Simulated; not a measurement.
`C[B](Cl)[InH2]` + HBr → `CB(Cl)Br` + `[InH3]`  (cleavage of the B–In bond)

Computed with an electronic-structure code on PBE0-D4/def2-TZVP structures; ΔE is electronic, products minus reactants. CCSD(T)/CBS is the MP2 limit (def2-TZVPP, def2-QZVPP) plus CCSD(T) − MP2 in def2-TZVPP, frozen cores. Elements past krypton have def2 core potentials. For Br, In outer-core shells are correlated without core-valence functions, which leaves a few kJ/mol of doubt a bond. Scalar relativity is left out up to krypton.

| species | HF/def2-SVP energy (Eh) |
| --- | --- |
| `C[B](Cl)[InH2]` | -713.98112 |
| HBr | -2572.68493 |
| `CB(Cl)Br` | -3095.80089 |
| `[InH3]` | -190.90517 |

(1) Work out ΔE.

Largest T1 diagnostic among the species: 0.014.

## Answers

(1) ΔE = (-3095.80089) + (-190.90517) − (-713.98112) − (-2572.68493) = -0.04001 Eh = -25.1 kcal/mol. CCSD(T)/CBS gives -20.9 kcal/mol.

From PBE to PBE0 (25 % exact exchange), in def2-TZVPP and without D4, ΔE moves by −0.9 kcal/mol. At CCSD(T), def2-SVP lies −2.7 kcal/mol from the extrapolated value and def2-TZVPP −0.4 kcal/mol.

Wall-clock times of runs on species here: PBE0-D4/def2-TZVP vibrational analysis (4 runs), 3.5 s to 3.1 min each. They ran on 2 threads of AMD EPYC 7R13 (where recorded), plus one NVIDIA H100 GPU for one of the runs. Some shared hosts and GPUs; development build.
